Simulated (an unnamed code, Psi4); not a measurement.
The Psi4 input:
```
memory 2 GB

molecule {
1 1
F     1.33876557   -1.30567847   -0.13426292
C     0.89470768   -0.14295715   -0.05303785
F     1.69231790    0.72838281    0.34732500
C    -0.67709133    0.14362895   -0.10956020
F    -0.94545077   -0.11469569    1.17852704
F    -0.93554188    1.38027540   -0.39666430
F    -1.29516840   -0.68873192   -0.88652611
}

set {
  basis cc-pvdz
  freeze_core true
  mp2_type conv
  scf_type pk
  puream true
  d_convergence 1e-8
}

energy('mp2')
print_variables()
```

Question: Convert this to an input for the unnamed code.

Answer: This is not unique; one that fits is 
Unnamed-code input:
```yaml
crystal:
  periodic: [false, false, false]
  atoms:
    - {symbol: F, position_ang: [1.33876557, -1.30567847, -0.13426292]}
    - {symbol: C, position_ang: [0.89470768, -0.14295715, -0.05303785]}
    - {symbol: F, position_ang: [1.69231790, 0.72838281, 0.34732500]}
    - {symbol: C, position_ang: [-0.67709133, 0.14362895, -0.10956020]}
    - {symbol: F, position_ang: [-0.94545077, -0.11469569, 1.17852704]}
    - {symbol: F, position_ang: [-0.93554188, 1.38027540, -0.39666430]}
    - {symbol: F, position_ang: [-1.29516840, -0.68873192, -0.88652611]}
basis:
  gaussian:
    orbitals: cc-pVDZ
total_charge: 1
magnetization: {spin_polarized: false}
correlation: {method: mp2, electrons: outside_noble_gas}
accuracy: high
```

Both were run: Psi4 gave -573.738642 Eh and the unnamed code -573.738642 Eh, 0.000 mEh apart.
